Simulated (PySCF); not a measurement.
Zn(F)(SiH3) (FH3SiZn), SMILES [F][Zn][SiH3]. Heavy atoms are numbered as in [Zn:1]([F:2])[SiH3:3]. Hydrogens are named by the atom that carries them.

The structure is a stationary point at B3LYP-D3(BJ)/def2-TZVP.

Level of theory: PySCF with B3LYP/def2-TZVPD.

Mulliken values depend strongly on the basis, most of all with diffuse functions as here. ESP charges are fitted to the potential on shells at 1.4 to 2.0 van der Waals radii. Atomic charges (e), one atom of each kind:

```csv
atom,ESP fit,IAO,meta-Löwdin,Mulliken
Zn1,(withheld),1.19,1.10,0.34
F2,(withheld),-0.83,-0.80,-0.55
Si3 (SiH3),(withheld),-0.05,-0.08,0.54
H on Si3,(withheld),-0.10,-0.07,-0.11
```

**Question.** Some entries are withheld; supply them. (An estimate is asked for; the answer gives what the named calculation found.)

**Answer.** 
- Zn1, ESP fit: 0.72
- F2, ESP fit: -0.52
- Si3 (SiH3), ESP fit: -0.30
- H on Si3, ESP fit: 0.03
